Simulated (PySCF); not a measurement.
Isomers of C4H8FN3Si, mass 145.047 u with the commonest isotopes. Theory: PBE0/pcSseg-1 in PySCF (dipole) on a GFN2-xTB geometry, gas phase. One conformer each, none proved a minimum here; rigid rotors.

**Question.** Order these by rotational constant A, largest first.
A. `[CH3:1][NH:2][SiH2:3][n:4]1[cH:5][n:6][cH:7][c:8]1[F:9]` with C1–N2–Si3–N4 -178°, N2–Si3–N4–C5 64°
B. `[CH3:1][c:2]1[c:3]([F:4])[cH:5][n:6][n:7]1[SiH2:8][NH2:9]` with N6–N7–Si8–N9 -14°, N7–Si8–N9–H 164° and 18°
C. `[N:1]#[C:2][Si@@H:3]1[NH:4][CH2:5][C@H:6]([CH2:7][F:8])[NH:9]1` with C5–C6–C7–F8 179°, C2–Si3–N4–C5 -134°, Si3–N4–C5–C6 31°, N4–C5–C6–C7 84°, C5–C6–N9–Si3 28°

**Answer.** B (2917 MHz), A (2780 MHz), C (1903 MHz).

**Question.** Order these by rotational constant B, largest first.
A. `[N:1]#[C:2][Si@@H:3]1[NH:4][CH2:5][C@H:6]([CH2:7][F:8])[NH:9]1` with C5–C6–C7–F8 179°, C2–Si3–N4–C5 -134°, Si3–N4–C5–C6 31°, N4–C5–C6–C7 84°, C5–C6–N9–Si3 28°
B. `[CH3:1][c:2]1[c:3]([F:4])[cH:5][n:6][n:7]1[SiH2:8][NH2:9]` with N6–N7–Si8–N9 -14°, N7–Si8–N9–H 164° and 18°
C. `[CH3:1][NH:2][SiH2:3][n:4]1[cH:5][n:6][cH:7][c:8]1[F:9]` with C1–N2–Si3–N4 -178°, N2–Si3–N4–C5 64°

**Answer.** A (1059 MHz), B (944.5 MHz), C (861.4 MHz).

**Question.** Order these by dipole moment, smallest first.
A. `[N:1]#[C:2][Si@@H:3]1[NH:4][CH2:5][C@H:6]([CH2:7][F:8])[NH:9]1` with C5–C6–C7–F8 179°, C2–Si3–N4–C5 -134°, Si3–N4–C5–C6 31°, N4–C5–C6–C7 84°, C5–C6–N9–Si3 28°
B. `[CH3:1][NH:2][SiH2:3][n:4]1[cH:5][n:6][cH:7][c:8]1[F:9]` with C1–N2–Si3–N4 -178°, N2–Si3–N4–C5 64°
C. `[CH3:1][c:2]1[c:3]([F:4])[cH:5][n:6][n:7]1[SiH2:8][NH2:9]` with N6–N7–Si8–N9 -14°, N7–Si8–N9–H 164° and 18°

**Answer.** C (2.51 D), B (4.17 D), A (4.77 D).

| SMILES | point group | Ia (u·Å²) | Ib (u·Å²) | Ic (u·Å²) | κ | μa (D) | μb (D) | μc (D) |
| --- | --- | --- | --- | --- | --- | --- | --- | --- |
| N#C[Si@@H]1NC[C@H](CF)N1 | C1 | 265.58 | 477.32 | 611.88 | -0.57 | 2.16 | 4.25 | 0.09 |
| Cc1c(F)cnn1[SiH2]N | C1 | 173.24 | 535.05 | 696.75 | -0.80 | 2.00 | 1.41 | 0.55 |
| CN[SiH2]n1cncc1F | C1 | 181.82 | 586.72 | 704.35 | -0.86 | 4.16 | 0.25 | 0.26 |

Timing: 3 timed runs behind this (PBE0/pcSseg-1 NMR shielding; inputs of 17 atoms) took 33 to 92 s of wall time each, on one thread of various Arm Neoverse and Intel Xeon processors. The hosts were shared, so the times are rough.
